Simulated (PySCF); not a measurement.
A PySCF script (with the pyscf-properties extension) for the NMR shieldings of CH6AsBN2, on a GFN2-xTB geometry:

```python
import basis_set_exchange as bse
import numpy as np
from pyscf import gto, dft
from pyscf.prop import nmr

atoms = """
N     0.681377    0.978331   -0.212319
C    -0.462274    0.946385   -0.109772
B    -1.989788    0.917417    0.021296
N    -2.573292   -0.235405    0.490430
As    2.796388   -0.687902    0.220167
H    -2.628018    1.851759   -0.274014
H    -3.565904   -0.351566    0.610225
H    -2.047442   -1.054258    0.753048
H     4.028517   -1.543989    0.060391
H     2.284828   -1.226192   -1.074979
H     3.481033    0.408091   -0.510435
"""
names = dict.fromkeys(["N", "C", "B", "As", "H"], "pcSseg-1")
basis = {el: gto.basis.parse(bse.get_basis(n, elements=[el], fmt="nwchem")) for el, n in names.items()}
mol = gto.M(atom=atoms, basis=basis, charge=0, verbose=0)
mf = dft.RKS(mol, xc="PBE0")
mf.grids.level = 2
mf.grids.alignment = dft.numint.BLKSIZE   # the property module wants whole blocks of grid points
mf.conv_tol = 1e-9
mf.kernel()

calc = nmr.RKS(mf)   # GIAO
C = mf.mo_coeff
Co = C[:, mf.mo_occ > 0]
resp = mf.gen_response(singlet=True, hermi=2)
def vind(x):   # induced exchange potential for any number of trial vectors
    d = np.einsum("pi,xij,qj->xpq", C, 2 * x.reshape(-1, C.shape[1], Co.shape[1]), Co, optimize=True)
    return np.einsum("xpq,pi,qj->xij", resp(d - d.transpose(0, 2, 1)), C, Co, optimize=True).ravel()
mo1, _ = nmr.rhf.solve_mo1(calc, with_cphf=vind)
sigma = calc.kernel(mo1)
for i, s in enumerate(sigma):   # ppm
    print("%2d %-2s %9.2f" % (i, mol.atom_pure_symbol(i), np.trace(s) / 3))
```

Question: What does it print?

Answer: 
```
 0 N     -81.84
 1 C      56.44
 2 B      75.68
 3 N     135.89
 4 As   1952.99
 5 H      27.36
 6 H      26.80
 7 H      26.67
 8 H      29.82
 9 H      29.70
10 H      29.89
```

These numbers come from an equivalent density-fitted implementation of the same equations, which agrees with the script to about 0.01 ppm for H and up to a few tenths of a ppm for heavy atoms, so last digits may differ.

Relativistic effects, spin–orbit coupling among them, are left out; they matter for As and for the light atoms bonded to it.

Size and cost of the density-fitted run: 139 basis functions, 11 s wall time on 1 thread of an Arm Neoverse V2, shared host; peak memory 0.78 GiB.
